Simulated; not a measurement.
All-electron atom: the samarium ion Sm13+ in [Kr] 4d10 4f1 5s2.

All-electron calculation, scalar-relativistic Kohn-Sham, BLYP, spin-polarised, spherical densities, point nucleus; open shells are filled with parallel spins first (spin-orbit coupling, left out, can overturn this in heavy ions). Program: a radial shooting solver on a logarithmic mesh with Libxc functionals.

Energy parts (eV):
part                      energy
total                 -282425.44
kinetic                302042.58
electron-nucleus      -674541.32
Hartree                 96239.68
exchange-correlation    -6166.38

Orbitals (lengths in bohr, moments of r in powers of bohr; <r^-3> diverges for s and p1/2; r(90%) holds 90 % of the orbital's charge):
orbital,occ.,eigenvalue (eV),r(90%),<r^-3>,<1/r>,<r^2>
1s down,1,-46948.80,0.0411,-,68.83,0.0007047
1s up,1,-46948.80,0.0411,-,68.83,0.0007047
2s up,1,-7892.636,0.150,-,15.93,0.01111
2s down,1,-7892.627,0.150,-,15.93,0.01111
2p up,3,-7068.746,0.139,10170,14.95,0.008919
2p down,3,-7068.740,0.139,10170,14.95,0.008919
3s up,1,-1937.926,0.374,-,5.830,0.07420
3s down,1,-1937.389,0.374,-,5.831,0.07417
3p up,3,-1680.415,0.379,2103,5.496,0.07428
3p down,3,-1679.882,0.379,2104,5.497,0.07424
3d up,5,-1331.700,0.360,285.3,5.214,0.06267
3d down,5,-1331.288,0.360,285.5,5.216,0.06263
4s up,1,-586.8742,0.813,-,2.500,0.3638
4s down,1,-585.6584,0.813,-,2.499,0.3639
4p up,3,-500.2635,0.862,493.0,2.318,0.4035
4p down,3,-499.0717,0.863,492.6,2.318,0.4037
4d up,5,-378.4033,0.941,58.36,2.081,0.4625
4d down,5,-377.2404,0.941,58.28,2.080,0.4630
5s up,1,-248.1152,1.62,-,1.180,1.488
5s down,1,-247.4796,1.62,-,1.178,1.492
4f up,1,-243.9437,1.08,10.10,1.744,0.5572
4f down,0,-242.7903,1.08,10.08,1.742,0.5592
5p up,0,-218.5376,1.74,131.4,1.088,1.720
5p down,0,-217.9878,1.75,130.7,1.086,1.726
6s up,0,-139.9223,2.73,-,0.6873,4.384
6s down,0,-139.7150,2.73,-,0.6864,4.395

The highest occupied level is 4f up at -243.94 eV. Summed over all electrons, <r^2> = 12.61 bohr^2, which gives a Langevin (diamagnetic) susceptibility term of -9.99 x 10^-6 cm^3/mol.

Timing: the calculation behind this needed 0.26 s of wall time on one thread (processor not recorded).
